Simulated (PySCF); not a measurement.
# Finite-field polarisability of C²⁺ (carbon, charge +2)

[He] 2s2, closed-shell 1S. All numbers are calculated (PySCF 2.14, scalar relativity by spin-free X2C-1e, in dyall-av3z (15s9p3d2f, 71 functions)). Frozen: 1s2. Energy changes in a uniform field (μhartree):

```csv
axis,F (au),HF,MP2,CCSD,CCSD(T)
x,0.0067,-101.006,-95.190,-85.673,-85.673
x,0.0134,-404.025,-380.771,-342.735,-342.735
```

(1) Derive α along x at CCSD(T) from the two fields.

(2) And the mean polarisability at each level?

## Answers

(1) With ΔE = −αF²/2 − γF⁴/24, α = −(16 ΔE(F) − ΔE(2F))/(6F²) = 3.817 bohr³.

(2) HF 4.500, MP2 4.241, CCSD 3.817, CCSD(T) 3.817 bohr³.
